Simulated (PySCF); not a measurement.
Computed with PySCF with B3LYP-D3(BJ)/def2-TZVP // PBE-D3(BJ)/def2-SVP. All species are isolated molecules in the gas phase. B3LYP has the VWN-RPA correlation part, as in Gaussian. 

Reference species: [Ti(CH3)4] (neutral, multiplicity 1).

The charge on the central atom (Mulliken) is 1.25 e. The HOMO comes out as -7.28 eV.

Changed species: [Ti(CH3)(H)3] (3 of 4 CH3 replaced by H; the reference has 0 of 4 CH3 replaced by H).

Question: Predict the effect on the charge on the central atom (Mulliken) and HOMO.

Answer: the charge on the central atom (Mulliken) falls by 0.54 e, to 0.71 e; the HOMO drops by 0.82 eV, to -8.10 eV.
